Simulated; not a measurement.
One composition, many first guesses: FH5O2Si2, drawn as O[Si](O)(F)[SiH3]. Multiplicity 1 throughout.

Start A:

```xyz
10

O     -1.1921    -0.9672     1.2357
Si    -0.6467    -0.2628    -0.2319
O     -1.4636     1.2237    -0.4977
F     -0.9698    -1.3140    -1.5099
Si     1.5553     0.1011    -0.1168
H     -0.9669    -0.3021     1.9341
H     -2.4230     0.9813    -0.5364
H      2.0549    -0.3383     1.1944
H      1.8228     1.5364    -0.2911
H      2.2292    -0.6581    -1.1804
```
Charge 0, spin multiplicity 1.

Level of theory: PBE/def2-TZVP, restricted.

```
                                                                                       start                                                                                            first stationary point  final structure  point group; torsions H6-O1-Si2-Si5, Si5-Si2-O3-H7, F4-Si2-Si5-H8 (°)  ΔE (kcal/mol)
-  -----------------------------------------------------------------------------------------  ----------------------------------------------------------------------------------------------------------------  ---------------  ---------------------------------------------------------------------  -------------
A    torsions set: H6-O1-Si2-Si5 = 60 deg, Si5-Si2-O3-H7 = 180 deg, F4-Si2-Si5-H8 = -120 deg                                                                                                           minimum       same bonds                                                      C1; 66, 176, -174            0.6
B                                                        force-field geometry of the drawing  first-order saddle (Cs; mode on H; against the end: another conformation, F–Si–O–H torsions 172° against 37/79°)       same bonds                                                        C1; 162, 83, 59            0.0
C  torsions set: H6-O1-Si2-Si5 = -120 deg, Si5-Si2-O3-H7 = -120 deg, F4-Si2-Si5-H8 = -60 deg                                                                                                           minimum       same bonds                                                     C1; -83, -163, -60            0.0
D    torsions set: H6-O1-Si2-Si5 = -60 deg, Si5-Si2-O3-H7 = 120 deg, F4-Si2-Si5-H8 = 120 deg                                                                                                           minimum       same bonds                                                    C1; -82, -162, -179            0.0
E   torsions set: H6-O1-Si2-Si5 = -120 deg, Si5-Si2-O3-H7 = 180 deg, F4-Si2-Si5-H8 = 120 deg                                                                                                           minimum       same bonds                                                      C1; -82, -163, 60            0.0
```

A symmetric start tends to keep its symmetry and may stop on a saddle point; such points were followed down their imaginary modes. ΔE is the electronic energy of the final structure above the lowest one found. Bonds are judged by distance (1.2 times the sum of covalent radii, 1.32 for bridging hydrogen, 1.5 where pieces are held stiffly; atoms across a flat four-ring of two O, N, S or halogen bridges, and doubly bridged s-block atoms, are not joined). An optimiser finds the nearest stationary point, so a lower structure may exist.
